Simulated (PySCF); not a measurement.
## A single-point calculation

[La(CO)]3+ (singlet). PySCF 2.14.0, RKS PBE0, La def2-TZVP with ECP46, C def2-TZVP, O def2-TZVP; non-relativistic Hamiltonian with scalar-relativistic core potentials where named; density fitting; no spin-orbit coupling. Purpose: basis and core treatment small-core/TZVP.

```python
mol = gto.M(atom='''
La     0.00000     0.00000    -0.69351
C      0.00000    -0.00000     2.04583
O      0.00000    -0.00000     3.15756''',
    basis={'La': 'def2-TZVP', 'C': 'def2-TZVP', 'O': 'def2-TZVP'},
    ecp={'La': 'def2-TZVP'},
    charge=3, spin=0)
mf = dft.RKS(mol, xc='PBE0')
mf.grids.atom_grid = (75, 302)  # f atoms: unpruned, at least (60, 302)
mf = mf.density_fit()  # fitting sets: La def2-universal-JKFIT, C def2-universal-JKFIT, O def2-universal-JKFIT
mf.conv_tol = 1e-08; mf.max_cycle = 55
mf.kernel(dm0)  # dm0: free metal ions and neutral atoms
mf.nuc_grad_method().kernel()
```

Run from Python with OMP_NUM_THREADS=2; the lines above give its settings. Where DIIS fails, smearing, a level shift and second-order steps follow.
It took 2.9 s on 2 threads of Arm Neoverse V2 (shared host).

(1) Where do the frontier levels lie, over both spins?

(2) What are the Mulliken charges and spins?

(3) What forces act on the atoms (eV/Å)?

The geometry was relaxed with PBE0 (La def2-SVP with ECP46, C def2-SVP, O def2-SVP).

## Answers

(1) HOMO -27.66 eV, LUMO -20.43 eV. 

(2) 
| atom | charge (e) | spin (e) |
| --- | --- | --- |
| La1 | 2.698 | 0.000 |
| C2 | 0.002 | 0.000 |
| O3 | 0.301 | 0.000 |

(3) 
```
La   0.00  0.00  0.10
C    0.00  0.00  0.55
O    0.00  0.00 -0.65
```
Forces carry noise of the integration grid, about 0.01 to 0.03 eV/Å.
